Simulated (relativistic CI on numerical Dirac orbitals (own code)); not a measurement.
**Rf⁶¹⁺: q coefficients and field-shift factors**

Calculated at this level of theory: Dirac-Coulomb-Breit CI, orbitals from a KLI potential per configuration, derivatives by finite differences, unscaled Slater integrals, QED left out (own radial code, finite nucleus).

Configurations in the expansion (outside the closed core [Ar] 3d10): 4s2 4p6 4d7, 4s2 4p6 4d6 4f, 4s2 4p5 4d8, 4s2 4p4 4d9, 4s 4p6 4d8, 4p6 4d9, 4s2 4p6 4d6 5s, 4s 4p5 4d9. Levels of other configurations are missing.

With x = (α/α₀)² − 1 an excitation energy changes as ω = ω₀ + qx; K = 2q/ω₀ is the relative enhancement. Terms are leading LS components, so labels can repeat. The field-shift factor is F = δν/δ⟨r²⟩ for the transition from the lowest level.

Lowest level 4s2 4p6 4d7 4F_9/2.

```
                  Level  ω₀ (cm⁻¹)   q (cm⁻¹)       K  F (GHz/fm²)
     4s2 4p6 4d7 2P_3/2      61659       5216   0.169        -4.29
     4s2 4p6 4d7 2D_5/2     104008       9516   0.183            2
     4s2 4p6 4d7 4F_7/2     830022     889600    2.14          145
     4s2 4p6 4d7 4F_9/2     865904     884200    2.04          146
     4s2 4p6 4d7 4P_3/2     879157     892400    2.03          146
     4s2 4p6 4d7 4P_5/2     893498     894900       2          146
     4s2 4p6 4d7 2P_1/2     896441     892100    1.99          140
    4s2 4p6 4d7 2H_11/2     913780     882700    1.93          149
     4s2 4p6 4d7 2F_7/2     948985     891100    1.88          147
     4s2 4p6 4d7 2F_5/2     962968     887200    1.84          147
     4s2 4p6 4d7 2D_3/2    1059242     894000    1.69          150
     4s2 4p6 4d7 4F_5/2    1696121  1.777e+06     2.1          289
     4s2 4p6 4d7 4P_3/2    1718056  1.781e+06    2.07          287
     4s2 4p6 4d7 4P_1/2    1748025  1.782e+06    2.04          283
     4s2 4p6 4d7 2H_9/2    1749274  1.773e+06    2.03          293
     4s2 4p6 4d7 2G_7/2    1758559  1.772e+06    2.02          289
     4s2 4p6 4d7 2D_5/2    1885466  1.782e+06    1.89          292
     4s2 4p6 4d7 2D_3/2    2599533   2.67e+06    2.05          431
 4s2 4p6 4d6 4f 4G°_9/2    2675325      30380  0.0227          254
 4s2 4p6 4d6 4f 4F°_7/2    2711979      41640  0.0307          256
4s2 4p6 4d6 4f 4H°_11/2    2712309      34580  0.0255          257
 4s2 4p6 4d6 4f 4D°_5/2    2732527      37210  0.0272          257
 4s2 4p6 4d6 4f 4D°_3/2    2739485      33890  0.0247          257
```

At this charge energies of transitions that change n are usually good to better than 1 %, and those within a shell (Δn = 0) to a few per cent.
